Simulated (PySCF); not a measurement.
Geometry:
```json
{"atom": "B1", "x (Å)": "-1.550", "y (Å)": "-0.979", "z (Å)": "-0.043"}
{"atom": "P2", "x (Å)": "-0.053", "y (Å)": "0.087", "z (Å)": "-0.551"}
{"atom": "C3", "x (Å)": "-0.099", "y (Å)": "1.800", "z (Å)": "0.066"}
{"atom": "C4", "x (Å)": "1.563", "y (Å)": "-0.571", "z (Å)": "-0.028"}
{"atom": "H5", "x (Å)": "-1.474", "y (Å)": "-0.977", "z (Å)": "1.182"}
{"atom": "H6", "x (Å)": "-2.534", "y (Å)": "-0.393", "z (Å)": "-0.469"}
{"atom": "H7", "x (Å)": "-1.361", "y (Å)": "-2.079", "z (Å)": "-0.541"}
{"atom": "H8", "x (Å)": "0.132", "y (Å)": "0.271", "z (Å)": "-1.946"}
{"atom": "H9", "x (Å)": "0.791", "y (Å)": "2.372", "z (Å)": "-0.231"}
{"atom": "H10", "x (Å)": "-1.002", "y (Å)": "2.292", "z (Å)": "-0.322"}
{"atom": "H11", "x (Å)": "-0.171", "y (Å)": "1.769", "z (Å)": "1.163"}
{"atom": "H12", "x (Å)": "1.551", "y (Å)": "-0.685", "z (Å)": "1.066"}
{"atom": "H13", "x (Å)": "1.702", "y (Å)": "-1.566", "z (Å)": "-0.473"}
{"atom": "H14", "x (Å)": "2.394", "y (Å)": "0.085", "z (Å)": "-0.321"}
```

Geometry: PBE0-D3(BJ)/def2-SVP; GIAO shifts from PySCF 2.14, gas phase, non-relativistic, averaged over equivalent atoms.

At PBE0/def2-SVP (110 basis functions, 17 s wall time on 1 thread of an x86-64 server CPU, shared host):
```
                 atoms  δ (ppm)
                    B1    -44.5
                    P2    -50.4
                 C3/C4      9.7
                    H8     4.65
H9/H10/H11/H12/H13/H14     1.05
              H5/H6/H7     0.84
```

Chemical shifts δ = σref − σ; ¹¹B (110.67 ppm) against BF3·OEt2; ³¹P (385.86 ppm) against H3PO4; ¹³C (193.72 ppm), ¹H (31.34 ppm) vs TMS, all at this level.

Problem. What do these become at LC-wPBE/pcSseg-2?

Solution. 
```tsv
atoms	δ at LC-wPBE/pcSseg-2	change
B1	-50.0	-5.5
P2	-53.5	-3.1
C3/C4	9.5	-0.2
H8	4.71	+0.06
H9/H10/H11/H12/H13/H14	1.16	+0.11
H5/H6/H7	0.77	-0.07
```

Shifts are taken against calculated references (same method and geometry level): ¹¹B (σref 98.95) vs BF3·OEt2; ³¹P (σref 291.91) against H3PO4; TMS for ¹³C (σref 188.30), ¹H (σref 31.32).

The largest change is at B1 (boron bonded to P, 3 H). Cost: 291 basis functions, 120 s wall time on 1 thread of an x86-64 server CPU, shared host.

Experimental scales use liquid or dissolved standards, which lie at an offset from isolated H3PO4.
